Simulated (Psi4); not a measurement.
AlI₂ (SMILES [I][Al][I]), doublet, at a GFN2-xTB geometry (such geometries of metal compounds can be far from the true shape) (the spin is typed, not shown lowest) (core potentials on I).

Here is a job for Psi4.
```
memory 2 GB

molecule mol {
0 2
Al    0.000000    0.000000    0.000000
I     0.000000    0.000000    2.590067
I    -0.000000   -0.000000   -2.590067
}

set {
  basis def2-tzvpp
  reference uks
}

energy('blyp')
print_variables()
```

### Question
What does this run give for the dipole moment, nuclear repulsion energy, total energy, <S^2>?

### Answer

```yaml
dipole_moment: 0.00 D
nuclear_repulsion_energy: 196.6486 Eh
total_energy: -837.821273 Ha
"<S^2>": 0.753
```

These values belong to the state on which the SCF converged, which isn't shown to be the lowest.

### Question
Roughly what does it cost on one core?

### Answer
roughly 12 core-seconds.
